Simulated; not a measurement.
Reactions of GaH$_{4}$PS (`S[PH][GaH2]`).

Calculated with an electronic-structure code (gas phase, PBE0-D4/def2-TZVP geometries, no zero-point term in ΔE). CCSD(T)/CBS adds triple-zeta CCSD(T) − MP2 to the extrapolated MP2 energy (def2 sets, frozen cores). This one scheme is used for every species. For Ga, Se outer-core shells are correlated without core-valence functions, which leaves a few kJ/mol of doubt a bond. Scalar relativity is left out up to krypton. One conformer a species, not always the lowest. Close contacts that the SMILES don't draw, and that count in the energies: Ga···S 2.53 Å in `S[PH][GaH2]`.

(1) Order these by ΔE at CCSD(T)/CBS, lowest first. (Best estimate.)
A. `S[PH][GaH2]` + `C[SeH]` → `C[Se][GaH2]` + `PS`
B. `S[PH][GaH2]` + `N#C[SiH3]` → `N#C[SiH2][GaH2]` + `PS`
C. `S[PH][GaH2]` + `N[SiH3]` → `[SiH3]NPS` + `[GaH3]`
D. `S[PH][GaH2]` + H₂ → `[PH2][GaH2]` + H₂S

Largest T1 diagnostic: 0.014, for `S[PH][GaH2]`.

Answers

(1) A (-12.3 kcal/mol), D (0.0 kcal/mol), B (+11.6 kcal/mol), C (+14.4 kcal/mol).

Wall times of runs on species here: PBE0-D4/def2-TZVP vibrational analysis (12 runs), 0.15 s to 3.3 min each. They ran on 2 to 4 threads of various AMD EPYC and Arm Neoverse processors (where recorded). Some shared hosts; development build.
